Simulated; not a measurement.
One change: `F[SiH](F)[AlH2]` becomes `F[SiH2][SiH](F)F`.

PBE0-D4/def2-TZVP geometries, multiplicity 1. Each molecule was computed in one conformer, which needn't be the lowest.

| property | `F[SiH](F)[AlH2]` |
| --- | --- |
| LUMO energy (PBE/def2-TZVPP) / eV | -3.29 |
| HOMO–LUMO gap (PBE0/def2-TZVPP) / eV | 5.31 |
| HOMO–LUMO gap (PBE/def2-TZVPP) / eV | 3.35 |
| HOMO–LUMO gap (ωB97M-V/def2-TZVPP) / eV | 9.00 |
| ideal-gas entropy at 298 K and 1 bar (rigid rotor, harmonic PBE0-D4/def2-TZVP) / J/(mol·K) | 343 |
| LUMO energy (ωB97M-V/def2-TZVPP) / eV | -0.85 |

(1) What does the change do to each property? (An estimate is asked.)

Answers

(1) The calculation gave: 
```
                                                                                  property  `F[SiH2][SiH](F)F`  shift
                                                         LUMO energy (PBE/def2-TZVPP) / eV               -2.10   1.19
                                                      HOMO–LUMO gap (PBE0/def2-TZVPP) / eV                7.40   2.09
                                                       HOMO–LUMO gap (PBE/def2-TZVPP) / eV                5.22   1.87
                                                   HOMO–LUMO gap (ωB97M-V/def2-TZVPP) / eV               11.26   2.26
ideal-gas entropy at 298 K and 1 bar (rigid rotor, harmonic PBE0-D4/def2-TZVP) / J/(mol·K)                 355     12
                                                     LUMO energy (ωB97M-V/def2-TZVPP) / eV                0.55   1.40
```

With PBE0 the HOMO falls by 0.80 eV and the LUMO rises by 1.28 eV, so the gap widens by about 2.08 eV. PBE moves the HOMO by -0.68 eV and ωB97M-V by -0.86 eV. The zero-point energy changes by 18.7 kJ/mol with +3 modes. Modes under 60 cm⁻¹, often nearly free rotors, make the harmonic entropy too high.

Wall-clock times of runs on species here (7 to 8 atoms): PBE0-D4/def2-TZVPP single point (2 runs), 1.8 to 7.5 s each; B97M-V/def2-TZVPP single point (2 runs), 5 to 15 s each; wB97M-V/def2-TZVPP single point (2 runs), 6 to 22 s each; PBE0-D4/def2-TZVP vibrational analysis (2 runs), 64 s to 3.3 min each; PBE0-D4/def2-TZVP relaxation (2 runs), 13 s to 4.6 min each. They ran on 2 to 4 threads of AMD EPYC 7B13 or Intel Xeon at 2.5 GHz. The hosts were shared, and the program was a development build.
